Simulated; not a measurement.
All-electron atom: Bh2+ in [Rn] 5f14 6d3 7s1 7p1 (not the ground configuration).

Calculated with a radial shooting solver on a logarithmic mesh with Libxc functionals: non-relativistic Kohn-Sham, r2SCAN, spin-polarised, spherical densities, point nucleus; open shells are filled with parallel spins first (spin-orbit coupling, left out, can overturn this in heavy ions); meta-GGA in the generalised Kohn-Sham scheme; relativity is left out, which matters for an element this heavy.

Energy parts (Ry):
total: -73477.0566
kinetic: 73464.5754
electron-nucleus: -174108.0404
Hartree: 28282.2871
exchange-correlation: -1115.8787

Orbitals (lengths in bohr, moments of r in powers of bohr):
| orbital | occ. | eigenvalue (Ry) | <1/r> | <r^2> |
|---|---|---|---|---|
| 1s up | 1 | -10114.17 | 106.4 | 0.0002663 |
| 1s down | 1 | -10114.17 | 106.4 | 0.0002663 |
| 2s up | 1 | -1813.072 | 25.41 | 0.004042 |
| 2s down | 1 | -1813.058 | 25.41 | 0.004042 |
| 2p up | 3 | -1762.486 | 25.45 | 0.002957 |
| 2p down | 3 | -1762.475 | 25.45 | 0.002957 |
| 3s up | 1 | -482.5853 | 10.15 | 0.02379 |
| 3s down | 1 | -482.5827 | 10.15 | 0.02379 |
| 3p up | 3 | -457.0594 | 10.12 | 0.02155 |
| 3p down | 3 | -457.0565 | 10.12 | 0.02155 |
| 3d up | 5 | -409.3970 | 10.08 | 0.01609 |
| 3d down | 5 | -409.3897 | 10.08 | 0.01609 |
| 4s up | 1 | -133.7661 | 4.748 | 0.1011 |
| 4s down | 1 | -133.7618 | 4.748 | 0.1011 |
| 4p up | 3 | -121.3054 | 4.675 | 0.1001 |
| 4p down | 3 | -121.2996 | 4.675 | 0.1000 |
| 4d up | 5 | -97.94478 | 4.541 | 0.09588 |
| 4d down | 5 | -97.93579 | 4.541 | 0.09588 |
| 4f up | 7 | -65.20467 | 4.349 | 0.08310 |
| 4f down | 7 | -65.19560 | 4.350 | 0.08309 |
| 5s up | 1 | -32.47699 | 2.297 | 0.3959 |
| 5s down | 1 | -32.45869 | 2.296 | 0.3961 |
| 5p up | 3 | -27.14318 | 2.211 | 0.4203 |
| 5p down | 3 | -27.12551 | 2.211 | 0.4203 |
| 5d up | 5 | -17.53571 | 2.027 | 0.4850 |
| 5d down | 5 | -17.51691 | 2.027 | 0.4845 |
| 6s up | 1 | -6.23522 | 0.9972 | 1.870 |
| 6s down | 1 | -6.08869 | 1.007 | 1.840 |
| 5f up | 7 | -5.60132 | 1.647 | 0.7259 |
| 5f down | 7 | -5.56469 | 1.653 | 0.7166 |
| 6p up | 3 | -4.59921 | 0.9049 | 2.248 |
| 6p down | 3 | -4.42452 | 0.9173 | 2.191 |
| 6d up | 3 | -2.10803 | 0.6887 | 3.873 |
| 6d down | 0 | -1.84871 | 0.7107 | 3.661 |
| 7s up | 1 | -1.51866 | 0.4134 | 10.14 |
| 7p up | 1 | -1.12719 | 0.3623 | 13.14 |

The highest occupied level is 7p up at -15.336 eV. The configuration is held as typed, so some empty levels lie below it. The density falls to 0.001 e/bohr^3 at r = 4.63 bohr. The spin density at the nucleus is 24.15 e/bohr^3 (1s 0.05, 2s -0.17, 3s -0.21, 4s 0.20, 5s 0.96, 6s -4.23, 7s 27.54). Spin moment in Bohr magnetons: 5. Summed over all electrons, <r^2> = 73.48 bohr^2, which gives a Langevin (diamagnetic) susceptibility term of -58.2 x 10^-6 cm^3/mol. The electron density at the nucleus is 8.886e+05 e/bohr^3.

Run time: the run behind this took 0.33 s (wall time) on one thread (processor not recorded).
